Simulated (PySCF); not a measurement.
## Structure from NMR data

An unknown has the formula C5H8BFO2. Its calculated NMR data are:

¹H NMR (400 MHz, computed): δ 5.85 (m, 1H), 4.21 (m, 1H), 4.11 (m, 1H), 0.74 (m, 1H), 0.70 (m, 1H), 0.69 (m, 1H), 0.68 (m, 1H), 0.03 (m, 1H).

¹³C{¹H} NMR (computed): δ 111.7 (CH, d, J = 285.3 Hz), 75.8 (CH2, d, J = 29.1 Hz), 6.9 (CH2), 6.5 (CH2), -6.4 (CH).

- structure optimised with PBE0-D3(BJ)/def2-SVP
- shielding tensors at PBE0/pcSseg-1 (GIAO)
- couplings computed with B3LYP/pcJ-1 (spin–dipole term only in couplings to heteroatoms)
- code: PySCF
- non-relativistic, one conformer, gas phase

Chemical shifts δ = σref − σ; ¹H (31.27 ppm) and ¹³C (184.41 ppm) against TMS, all at this level.

Which of these isomers gave the spectra?
A. F[C@@H]1COB(C2CC2)O1
B. C=C[C@@H]1COBO[C@H]1F
C. F[C@@H]1C[C@@H]1B1OCCO1
D. F[C@@H]1C[C@H]1B1OCCO1
E. C=C[C@@H]1COBO[C@@H]1F
F. C=C(/C=C/F)CB(O)O

## Answers

A. 

5 carbon signals for 5 carbons: no two carbons are equivalent. Carbon types of the structure: 2 × CH, 3 × CH2, which accounts for all hydrogens. δC 111.7: sp3 CH bonded to F and O; 2 electronegative neighbours deshield it. δC 75.8: sp3 CH2 bonded to O; deshielded by the electronegative neighbour. δC 6.9, 6.5, -6.4: three-membered-ring carbon; carbons of three-membered rings are unusually shielded. δH 5.85: hydrogen on an sp3 CH bonded to F and O; its carbon carries F and O, hence the downfield position. δH 4.21, 4.11: hydrogen on an sp3 CH2 bonded to O; its carbon carries O, an electronegative neighbour.

The others: F[C@@H]1C[C@H]1B1OCCO1 would give 4 carbon signals, not 5; F[C@@H]1C[C@@H]1B1OCCO1 would give 4 carbon signals, not 5; C=C[C@@H]1COBO[C@H]1F has carbons computed at 140.6, 127.5, 104.6, 57.8, 45.0, with a different DEPT pattern; C=C(/C=C/F)CB(O)O would give 5 signals for carbon-bound and other non-exchanging H, not 8; C=C[C@@H]1COBO[C@@H]1F has carbons computed at 142.2, 129.0, 104.8, 62.1, 50.1, with a different DEPT pattern.

A carbon bonded to boron is broadened by the quadrupolar boron nucleus and is often missing from a measured spectrum. C–F couplings over four or more bonds (about 3 Hz to the para carbon of a fluoroarene) are left out. Common functionals overestimate the size of one-bond C–F couplings by tens of Hz; these are unscaled. Splittings below 1 Hz are ignored in the labels, and close J values are merged. Unscaled 3J(H,H) at this level run about 10 % above measured values. Shifts are as computed. Against solution values, carbons near 30 ppm lie about +2 ppm off and those near 130 ppm about +5 ppm. Of 1313 compounds with measured shifts, 239 miss one by over three times the rms of a fit or turn the order of signals round; such compounds aren't used in these exercises. 3J across rotatable bonds or in flexible rings reflects this conformer alone.

Wall-clock times with 17 atoms in the input: PBE0/pcSseg-1 NMR shielding (6 runs), 25 to 33 s each; B3LYP/pcJ-1 indirect spin-spin coupling, 92 s. They ran on one thread of Arm Neoverse V1 or Arm Neoverse V2. The times give a sense of scale, and aren't a controlled comparison. The hosts were shared with other jobs.
